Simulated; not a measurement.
Excited configurations of Bk II: one electron is placed in a higher orbital outside [Rn] 5f9. The ground configuration is [Rn] 5f9 7s1. Method: Dirac Kohn-Sham, PBE, spin-unpolarised, spherical densities, finite nucleus; open shells are shared between the two j in proportion to 2j + 1; Fermi nuclear charge, rms radius 5.82 fm (estimated from 0.836 A^(1/3) + 0.57 fm); computed with a radial shooting solver on a logarithmic mesh with Libxc functionals. Excitation = E - E(ground); binding = E(ion) - E, where the ion is the core of charge +2; n* = 2/sqrt(2 binding) in atomic units, and the quantum defect is n - n*. Eigenvalue and <r> are those of j = l + 1/2.

\begin{tabular}{lrrrr}
outer orbital & excitation (eV) & binding (eV) & n* & <r> (bohr) \\ \hline
6d & 2.727 & 9.442 & 2.401 & 3.251 \\
6f & 8.668 & 3.502 & 3.942 & 8.752 \\
7p & 4.077 & 8.093 & 2.593 & 5.111 \\
7d & 7.599 & 4.571 & 3.451 & 7.915 \\
7f & 9.808 & 2.361 & 4.801 & 14.91 \\
\end{tabular}

The Delta-SCF ionisation energy is 12.170 eV (NIST Atomic Spectra Database: 11.9 eV, semi-empirical). Self-interaction in the functional shifts the binding energies and quantum defects, so they are the method's values and not measured ones. Spin polarisation and multiplet splitting are left out, so open shells lie too high by an amount that depends on their filling. Sharing an open shell by 2j + 1 raises it above the true ground level by a part of the spin-orbit splitting, which enters the differences from NIST.

Beside tabulated values, note that spin-unpolarised runs miss the spin-polarisation part of the exchange energy of open shells.

Cost: 7 timed runs behind this needed 0.27 to 0.32 s of wall time each (median 0.31 s), on one thread (processor not recorded).
